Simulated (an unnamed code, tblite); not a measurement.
Cost and result up the ladder for [Cu(C2H2)2]+ (C₄H₄Cu⁺) (9 atoms). Total charge 1; singlet. Geometry: B3LYP-D4/def2-SVP.

```xyz
9

Cu    0.0003   -0.0001    0.0000
C    -0.1906   -1.8876    0.9124
C    -1.3260   -1.4973    0.6565
H     0.7310   -2.3773    1.2046
H    -2.3818   -1.3069    0.5031
C     0.7854    1.4247   -1.3361
C     0.7313    1.9603   -0.2329
H     0.8995    1.1079   -2.3662
H     0.7510    2.5763    0.6585
```

The unnamed code on 4 threads of INTEL XEON PLATINUM 8581C on a shared host; xTB runs through tblite on one thread. Times are rough, summed over both states, and most runs start from the orbitals of an earlier one. No level here is sound enough to serve as a yardstick. The other state is a triplet.

The xTB rows come from tblite. HOMO above LUMO, or a gap near zero within one spin, warns that the state may not be the lowest or that an electron is smeared out.

xTB has no spin-polarisation term.

```
              level  functions  wall time  vertical triplet (eV)                                  remarks
           GFN1-xTB         33          –                   4.35                                        –
           GFN2-xTB         29          –                   5.74                                        –
   PBE-D4/def2-TZVP        193      5.6 s                   4.96  gap within one spin near zero (triplet)
r2SCAN-D4/def2-TZVP        193       10 s                   4.90                                        –
```

Wall-clock times with 9 atoms in the input: PBE-D4/def2-TZVP single point in the unnamed code (2 runs), 1 to 4.6 s each on 4 threads; r2SCAN-D4/def2-TZVP single point in the unnamed code (2 runs), 1.7 to 8.5 s each on 4 threads. They ran on Intel Xeon Platinum 8581C. The times give a sense of scale, and aren't a controlled comparison. The machines were shared, and the unnamed code was a development build.
